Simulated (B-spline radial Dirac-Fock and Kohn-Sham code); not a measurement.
# Electron momentum distribution of Ds: Compton profiles

System: the Ds atom, configuration [Rn] 5f14 6d8 7s1 7p1 (an excited configuration).

Calculated with a B-spline atomic structure program, using the impulse approximation on relativistic Hartree-Fock (Dirac-Fock) wave functions, averaged over the configuration. pz is in atomic units of momentum; subshell profiles are per electron, for a selection of subshells; open shells are spread over both j values by their weights.

```csv
pz,J total,J 4d5/2,J 5d3/2,J 6p3/2,J 7p3/2
0,12.69,0.0461,0.0979,0.300,1.31
0.1,12.62,0.0461,0.0979,0.300,1.29
0.2,12.32,0.0461,0.0979,0.300,1.14
0.3,11.83,0.0461,0.0979,0.299,0.819
0.4,11.29,0.0461,0.0979,0.297,0.486
0.5,10.82,0.0461,0.0979,0.293,0.251
0.6,10.43,0.0461,0.0979,0.287,0.119
0.8,9.797,0.0461,0.0979,0.265,0.0262
1,9.167,0.0461,0.0978,0.233,0.0119
1.2,8.485,0.0461,0.0977,0.194,0.0111
1.4,7.794,0.0461,0.0975,0.153,0.0105
1.6,7.150,0.0461,0.0971,0.114,0.00883
1.8,6.589,0.0461,0.0964,0.0820,0.00669
2,6.124,0.0461,0.0954,0.0572,0.00470
2.5,5.313,0.0460,0.0910,0.0245,0.00166
3,4.783,0.0459,0.0834,0.0170,0.000775
4,3.870,0.0453,0.0608,0.0155,0.000654
5,3.013,0.0437,0.0365,0.00898,0.000408
7,1.962,0.0367,0.00956,0.00213,8.84e-05
10,1.317,0.0206,0.00528,0.00157,6.40e-05
15,0.7140,0.00441,0.00222,0.000259,1.04e-05
20,0.4186,0.00215,0.000536,0.000212,8.47e-06
30,0.1754,0.00158,0.000382,3.78e-05,1.52e-06
40,0.08769,0.000617,0.000183,1.65e-05,< 1e-6
60,0.03000,6.92e-05,2.53e-05,1.02e-05,< 1e-6
100,0.007804,1.78e-06,< 1e-6,1.21e-06,< 1e-6
```

J(0) = 12.69. The 6d5/2 subshell gives the largest part, 13 %.

Mean momentum ⟨p⟩ by subshell (a.u.): 1s1/2 167, 2s1/2 58.9, 2p1/2 75.1, 2p3/2 51.2, 3s1/2 27.7, 3p1/2 32.8, 3p3/2 25.8, 3d3/2 30.9, 3d5/2 29.2, 4s1/2 14.9, 4p1/2 16.8, 4p3/2 14.0, 4d3/2 15.8, 4d5/2 15.2, 4f5/2 16.9, 4f7/2 16.6, 5s1/2 7.96, 5p1/2 8.64, 5p3/2 7.28, 5d3/2 7.66, 5d5/2 7.31, 5f5/2 6.91, 5f7/2 6.73, 6s1/2 3.66, 6p1/2 3.78, 6p3/2 2.94, 6d3/2 2.43, 6d5/2 2.22, 7s1/2 1.11, 7p1/2 0.846, 7p3/2 0.561.
